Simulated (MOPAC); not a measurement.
Ge-C bond lengths (Å) of neutral closed-shell molecules, written as SMILES: in each the longest such bond at B3LYP-D3(BJ)/def2-TZVP (unnamed code), beside the same bond after optimisation at AM1 (MOPAC) from that structure, whose symmetry is kept, so that a structure may be a saddle point there. def2-TZVP carries scalar-relativistic core potentials past Kr. B3LYP-D3(BJ)/def2-TZVP serves to compare with and is no measurement.

The rows were drawn at random among computed neutral closed-shell members with both values; the withheld row is one of them. Species whose geometry shows other bonds than their SMILES are left out. Runs that failed or changed their bonding are left out, and none for the size of its difference.

```csv
species,AM1 (MOPAC) (x),B3LYP-D3(BJ)/def2-TZVP (y)
[CH3][GeH2][CH3] [dimethylgermane],1.984,1.967
[CH3][Ge]([CH3])([CH3])[I],2.002,1.960
[CH2](N)[GeH2][CH2]N [aminomethylgermylmethanamine],2.013,1.981
[F][Ge]([CH3])([CH3])[F] [difluoro(dimethyl)germane],1.966,1.938
[CH3][Ge]([CH3])([I])[I] [diiodo(dimethyl)germane],2.028,1.956
```

Q: Fit a constant shift, y = x + a, and use it for [CH3][Ge]([CH3])([CH3])[F], where AM1 (MOPAC) gives 1.971 Å.

A: The mean of y - x is a = -0.0382 Å, and the rows scatter about it by 0.0187 Å (root mean square). Prediction for [CH3][Ge]([CH3])([CH3])[F]: 1.933 Å. The length at B3LYP-D3(BJ)/def2-TZVP is 1.954 Å, so the fit misses by -0.021 Å, against +0.017 Å without it. The fit is meant for species like these alone.
